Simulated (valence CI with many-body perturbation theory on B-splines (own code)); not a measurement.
The numbers below are computed, except where a source is named.
## Sg75+ in three bases

Method: relativistic CI+MBPT: three valence electrons over a frozen Dirac-Fock core [Ar] 3d10, a basis of 9 s, 9 p, 8 d, 6 f, 3 g, 1 h functions for each j, with the one-electron correlation potential Σ1 (screened to all orders), the two-electron term Σ2, the three-electron term Σ3, Breit, model QED; selected single and double excitations, second order for the rest, scaled by the run's own slope (own B-spline code, finite nucleus).

No measured spectrum was set against this ion. As an estimate, large intervals hold to a few tenths of a per cent, small ones and those within an open d or f shell to about a per cent.

The reference run has the lowest level (4s^2 4p1/2) J=1/2 and an ionisation energy of 6570.71 eV. Its largest variational space holds 9269 state functions.

Levels are named by their leading jj configuration (3d3/2^4 stands for four electrons in 3d with j = 3/2), which in mixed levels can hold well under half, so a name can repeat and another be missing. Letters in brackets count levels of one name in rising energy.

Changed runs:
A. basis 6 s, 6 p, 5 d, 3 f, 1 g
B. basis 5 s, 5 p, 4 d, 2 f

Excitation energies of the reference run in cm⁻¹, and shifts in cm⁻¹:

```
                     Level  Reference       A      B
        (4s 4p1/2^2) J=1/2    1554800    -8.5    +63
        (4s^2 4p3/2) J=3/2    5626070     -84   -249
(4s 4p1/2 4p3/2) J=3/2 [a]    6982570    -257   -880
    (4s 4p1/2 4p3/2) J=5/2    7103480     -89   -275
(4s 4p1/2 4p3/2) J=3/2 [b]    7252810     -30    +13
    (4s 4p1/2 4p3/2) J=1/2    7277060     -33    +39
        (4s^2 4d3/2) J=3/2    7917280     +60   +720
     (4p1/2^2 4p3/2) J=3/2    8799040    -118   -260
        (4s^2 4d5/2) J=5/2    8954600    -9.1   +447
(4s 4p1/2 4d3/2) J=3/2 [a]    9155820    -254   -603
    (4s 4p1/2 4d3/2) J=5/2    9273500     -94    +30
    (4s 4p1/2 4d3/2) J=1/2    9448350     +12   +689
    Ionisation energy (eV)    6570.71  -0.041  -0.13
```

Run times: 3 timed runs behind this took 33 to 57 s of wall time each, on one thread of Arm Neoverse N1. The hosts were shared with other jobs.
